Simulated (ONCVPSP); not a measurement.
Scattering properties, ONCV potential for Tm

```
Element                 : Tm (Z = 69)
Generator               : ONCVPSP 4.0.1
Type                    : optimised norm-conserving Vanderbilt (ONCV)
Functional              : PBEsol
Relativity              : scalar-relativistic
Frozen core             : [Kr] 4d10
Valence charge          : 23
Reference configuration : 4f13 5s2 5p6 6s1.5 6p0.5
Partial waves           : 5s+6s: rc 1.90 bohr, ncon 3, nbas 6, qcut 5.4 1/bohr, 2 projectors; 5p+6p: rc 2.80 bohr, ncon 3, nbas 7, qcut 5 1/bohr, 2 projectors; d scattering state at 0.06 Ha: rc 2.25 bohr, ncon 4, nbas 9, qcut 3.6 1/bohr, 2 projectors, debl 1.7 Ha; 4f: rc 1.15 bohr, ncon 4, nbas 9, qcut 12.8 1/bohr, 3 projectors, debl 3.4 Ha
Local potential         : polynomial inside 0.80 bohr (lpopt 5, dvloc0 6 Ha)
Core correction         : none
```

In the d channel the program set the typed energies aside and used 0.050, 1.750 Ha.

The phase is arctan(r·R′/R) of the radial function R(r), unwrapped; energies in Ha, scanned from -3 to 5 Ha. A pole is an energy at which the radial function vanishes at the test radius. The pseudo phase is shifted by a multiple of π to meet the all-electron one at the reference energy, and phase errors are pseudo minus all-electron; the curves can meet again beyond the range given. Levels narrower than the energy grid can be missing from the lists of poles. n/a: not evaluated, since a narrow level or a reset projector energy made the automatic matching unsafe.

```csv
channel,radius (bohr),reference energy (Ha),"poles, all-electron","poles, pseudo",unbroken range about the reference energy with phases within 0.05 rad,phase error 1 Ha above the reference energy (rad)
s,1.93,-0.16,-1.60,-1.60,the whole range,-0.001
p,2.84,-0.05,"-0.95, 1.90","-0.95, 1.90",n/a,n/a
d,2.28,0.05,0.90,0.90,below 3.7,+0.000
f,1.17,-0.14,0.71,0.71,the whole range,-0.000
```

Note: ghosts flagged at negative energy: s at -195.5 eV; GHOST(+) flagged for d at 100.9 eV, p at 116.3 eV. A true bound ghost makes a file unfit for plane-wave use.

Phases in the d channel:

```json
{"E (Ha)": "-2.98", "all-electron": "1.343", "pseudo": "1.343"}
{"E (Ha)": "-2.76", "all-electron": "1.331", "pseudo": "1.331"}
{"E (Ha)": "-2.54", "all-electron": "1.317", "pseudo": "1.317"}
{"E (Ha)": "-2.32", "all-electron": "1.300", "pseudo": "1.300"}
{"E (Ha)": "-2.10", "all-electron": "1.280", "pseudo": "1.280"}
{"E (Ha)": "-1.88", "all-electron": "1.255", "pseudo": "1.255"}
{"E (Ha)": "-1.66", "all-electron": "1.223", "pseudo": "1.223"}
{"E (Ha)": "-1.44", "all-electron": "1.181", "pseudo": "1.181"}
{"E (Ha)": "-1.22", "all-electron": "1.121", "pseudo": "1.121"}
{"E (Ha)": "-1.00", "all-electron": "1.032", "pseudo": "1.032"}
{"E (Ha)": "-0.78", "all-electron": "0.882", "pseudo": "0.882"}
{"E (Ha)": "-0.56", "all-electron": "0.595", "pseudo": "0.595"}
{"E (Ha)": "-0.34", "all-electron": "0.020", "pseudo": "0.020"}
{"E (Ha)": "-0.12", "all-electron": "-0.693", "pseudo": "-0.693"}
{"E (Ha)": "0.10", "all-electron": "-1.112", "pseudo": "-1.112"}
{"E (Ha)": "0.32", "all-electron": "-1.323", "pseudo": "-1.323"}
{"E (Ha)": "0.54", "all-electron": "-1.445", "pseudo": "-1.445"}
{"E (Ha)": "0.76", "all-electron": "-1.529", "pseudo": "-1.529"}
{"E (Ha)": "0.98", "all-electron": "-1.594", "pseudo": "-1.594"}
{"E (Ha)": "1.20", "all-electron": "-1.651", "pseudo": "-1.651"}
{"E (Ha)": "1.42", "all-electron": "-1.708", "pseudo": "-1.708"}
{"E (Ha)": "1.64", "all-electron": "-1.772", "pseudo": "-1.772"}
{"E (Ha)": "1.86", "all-electron": "-1.852", "pseudo": "-1.852"}
{"E (Ha)": "2.08", "all-electron": "-1.970", "pseudo": "-1.970"}
{"E (Ha)": "2.30", "all-electron": "-2.171", "pseudo": "-2.170"}
{"E (Ha)": "2.52", "all-electron": "-2.574", "pseudo": "-2.569"}
{"E (Ha)": "2.74", "all-electron": "-3.296", "pseudo": "-3.281"}
{"E (Ha)": "2.96", "all-electron": "-3.903", "pseudo": "-3.890"}
{"E (Ha)": "3.18", "all-electron": "-4.202", "pseudo": "-4.192"}
{"E (Ha)": "3.40", "all-electron": "-4.356", "pseudo": "-4.349"}
{"E (Ha)": "3.62", "all-electron": "-4.447", "pseudo": "-4.445"}
{"E (Ha)": "3.84", "all-electron": "-4.508", "pseudo": "-4.497"}
{"E (Ha)": "4.06", "all-electron": "-4.552", "pseudo": "-4.543"}
{"E (Ha)": "4.28", "all-electron": "-4.586", "pseudo": "-4.578"}
{"E (Ha)": "4.50", "all-electron": "-4.613", "pseudo": "-4.605"}
{"E (Ha)": "4.72", "all-electron": "-4.636", "pseudo": "-4.627"}
{"E (Ha)": "4.94", "all-electron": "-4.655", "pseudo": "-4.646"}
```

Cost: the ONCVPSP run behind this took 8.2 s of wall time on one thread (processor not recorded).
